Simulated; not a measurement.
`[CH3][Zn][TeH]` + `[CH3][AlH2]` → `[CH3][AlH][TeH]` + `[CH3][ZnH]`  (formal exchange of groups at a Te–Zn bond)

Calculated with an electronic-structure code (gas phase, PBE0-D4/def2-TZVP geometries, no zero-point term in ΔE). CCSD(T)/CBS adds triple-zeta CCSD(T) − MP2 to the extrapolated MP2 energy (def2 sets, frozen cores). This one scheme is used for every species. DFT in def2-TZVPP. def2 core potentials past Kr. For Te outer-core shells are correlated without core-valence functions, which leaves a few kJ/mol of doubt a bond. Scalar relativity is left out up to krypton.

```csv
level,ΔE (kJ/mol),difference from CCSD(T)/CBS
BLYP-D4,-4.2,-5.5
B97M-V,-3.6,-4.9
PBE-QIDH,-3.4,-4.7
BLYP,-0.5,-1.8
PBE0,-3.7,-5.0
r2SCANh,-5.7,-7.0
CCSD/def2-SVP,6.2,4.9
SCS-MP2/def2-TZVPP,-4.0,-5.3
CCSD/def2-TZVPP,-4.0,-5.3
HF/def2-QZVPP,14.4,13.1
CCSD(T)/CBS,1.3,0
```

Largest T1 diagnostic among the species: 0.014.

From BLYP to BHLYP (50 % exact exchange), in def2-TZVPP and without D4, ΔE moves by +5.5 kJ/mol. In def2-TZVPP, CCSD(T) changes the Hartree–Fock value by −19.7 kJ/mol (the triples alone add −2.6 kJ/mol) and MP2 by −19.5 kJ/mol.

Wall-clock times of runs on species here (6 to 8 atoms): BLYP-D4/def2-TZVPP single point (4 runs), 0.85 to 2.3 s each on 2 to 4 threads; CCSD(T)/def2-QZVPP single point, 6.2 min on 2 threads. The processor was Arm Neoverse V2 (where recorded). Some hosts were shared, and the program was a development build.
